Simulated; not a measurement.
Born–Oppenheimer molecular dynamics of CH7BrSi (10 atoms, charge 0, multiplicity 1). It starts at the highest image of a converged band, a first-order saddle point between two minima.

Computed with RKS LDA/def2-SVP.

| Quantity | Value |
| --- | --- |
| ensemble | NVE (velocity Verlet) |
| time step | 0.5 fs |
| steps asked | 200 |
| starting velocities drawn for | 300 K |
| seed | 2637 |

Frames 2.5 fs apart, positions in Å.

Velocities at 20 fs (Å/ps):

```
Si -0.29 5.72 2.29
Br 1.09 -1.30 -0.98
H -1.99 7.34 -15.35
H -19.75 -8.25 14.24
C -0.50 0.80 -1.15
H 4.01 -33.11 10.95
H -44.08 -23.62 14.66
H -5.65 -23.04 -2.46
H 15.67 17.02 -2.65
H -20.80 -2.37 8.46
```

```xyz
10
Properties=species:S:1:pos:R:3 time_fs=20 energy_less_start_eV=-0.103 T=400
Si -0.627 0.160 -0.349
Br 1.169 -1.382 -1.655
H -1.560 -0.864 -0.853
H -1.528 1.309 -0.153
C 0.210 -0.210 1.266
H 0.734 0.023 -1.625
H 0.142 1.057 -1.378
H -0.556 -0.336 2.048
H 0.792 -1.170 1.255
H 0.862 0.644 1.647
10
Properties=species:S:1:pos:R:3 time_fs=22.5 energy_less_start_eV=-0.119 T=415
Si -0.629 0.176 -0.343
Br 1.172 -1.386 -1.658
H -1.565 -0.854 -0.900
H -1.595 1.305 -0.101
C 0.210 -0.208 1.264
H 0.748 -0.029 -1.610
H 0.036 1.002 -1.345
H -0.580 -0.392 2.041
H 0.832 -1.118 1.244
H 0.805 0.626 1.657
10
Properties=species:S:1:pos:R:3 time_fs=25 energy_less_start_eV=-0.182 T=477
Si -0.637 0.192 -0.332
Br 1.177 -1.392 -1.662
H -1.558 -0.851 -0.953
H -1.679 1.313 -0.019
C 0.209 -0.208 1.265
H 0.765 -0.007 -1.621
H -0.030 0.990 -1.357
H -0.601 -0.442 2.016
H 0.883 -1.071 1.224
H 0.762 0.629 1.665
10
Properties=species:S:1:pos:R:3 time_fs=27.5 energy_less_start_eV=-0.375 T=662
Si -0.651 0.210 -0.319
Br 1.183 -1.400 -1.665
H -1.528 -0.837 -0.997
H -1.744 1.302 0.077
C 0.204 -0.210 1.267
H 0.790 0.057 -1.655
H -0.045 1.037 -1.429
H -0.609 -0.485 1.969
H 0.945 -1.041 1.195
H 0.745 0.677 1.687
10
Properties=species:S:1:pos:R:3 time_fs=30 energy_less_start_eV=-0.384 T=672
Si -0.672 0.229 -0.303
Br 1.189 -1.408 -1.670
H -1.478 -0.812 -1.027
H -1.769 1.258 0.171
C 0.203 -0.212 1.269
H 0.828 0.105 -1.704
H -0.037 1.106 -1.506
H -0.617 -0.528 1.928
H 0.993 -1.007 1.163
H 0.713 0.718 1.704
10
Properties=species:S:1:pos:R:3 time_fs=32.5 energy_less_start_eV=-0.411 T=698
Si -0.696 0.252 -0.288
Br 1.196 -1.416 -1.674
H -1.423 -0.786 -1.050
H -1.760 1.194 0.255
C 0.209 -0.212 1.271
H 0.874 0.104 -1.758
H -0.032 1.156 -1.533
H -0.632 -0.578 1.909
H 1.014 -0.959 1.133
H 0.649 0.717 1.706
10
Properties=species:S:1:pos:R:3 time_fs=35 energy_less_start_eV=-0.481 T=766
Si -0.722 0.277 -0.274
Br 1.204 -1.424 -1.680
H -1.381 -0.775 -1.073
H -1.748 1.138 0.331
C 0.215 -0.209 1.271
H 0.924 0.045 -1.810
H -0.044 1.170 -1.485
H -0.629 -0.628 1.897
H 1.027 -0.918 1.108
H 0.575 0.707 1.717
10
Properties=species:S:1:pos:R:3 time_fs=37.5 energy_less_start_eV=-0.643 T=921
Si -0.748 0.305 -0.261
Br 1.212 -1.432 -1.685
H -1.357 -0.779 -1.095
H -1.772 1.119 0.408
C 0.217 -0.209 1.268
H 0.975 -0.044 -1.859
H -0.074 1.154 -1.366
H -0.591 -0.672 1.879
H 1.058 -0.899 1.086
H 0.517 0.734 1.759
10
Properties=species:S:1:pos:R:3 time_fs=40 energy_less_start_eV=-0.590 T=871
Si -0.773 0.332 -0.248
Br 1.221 -1.441 -1.691
H -1.351 -0.785 -1.104
H -1.835 1.135 0.484
C 0.217 -0.207 1.262
H 1.018 -0.090 -1.914
H -0.103 1.141 -1.221
H -0.537 -0.723 1.870
H 1.093 -0.882 1.073
H 0.473 0.762 1.814
10
Properties=species:S:1:pos:R:3 time_fs=42.5 energy_less_start_eV=-0.661 T=939
Si -0.801 0.357 -0.232
Br 1.230 -1.452 -1.698
H -1.357 -0.775 -1.089
H -1.906 1.157 0.533
C 0.218 -0.202 1.254
H 1.051 -0.056 -1.983
H -0.086 1.191 -1.123
H -0.491 -0.789 1.881
H 1.114 -0.840 1.069
H 0.434 0.739 1.849
10
Properties=species:S:1:pos:R:3 time_fs=45 energy_less_start_eV=-0.768 T=1043
Si -0.832 0.380 -0.212
Br 1.241 -1.463 -1.704
H -1.375 -0.743 -1.052
H -1.958 1.166 0.541
C 0.218 -0.196 1.247
H 1.082 -0.013 -2.052
H -0.019 1.314 -1.090
H -0.443 -0.857 1.893
H 1.130 -0.777 1.064
H 0.405 0.682 1.867
10
Properties=species:S:1:pos:R:3 time_fs=47.5 energy_less_start_eV=-0.731 T=1008
Si -0.864 0.404 -0.189
Br 1.251 -1.473 -1.711
H -1.404 -0.698 -1.013
H -1.985 1.160 0.509
C 0.212 -0.193 1.242
H 1.117 -0.031 -2.102
H 0.040 1.442 -1.064
H -0.380 -0.906 1.882
H 1.163 -0.710 1.043
H 0.396 0.652 1.904
```

Of the whole run (100 fs, mean temperature of the second half 1014 K): The conserved energy stayed within 0.17 meV per atom of its start (net change 0.037 meV per atom), so the integration is sound. The kinetic energy rose, since the run started high on the potential surface and went downhill. It ends in pieces (BrH + CH6Si), so much of that is their flight and rotation, not heat. A run of 0.1 ps of so small a system gives no equilibrium averages. The orbitals stay closed-shell, which can raise the energy where a bond breaks towards radicals; this wasn't checked here.

Run time: 97 s on 2 threads of Intel(R) Xeon(R) 6975P-C (Granite Rapids) (shared host), peak memory 0.15 GiB.
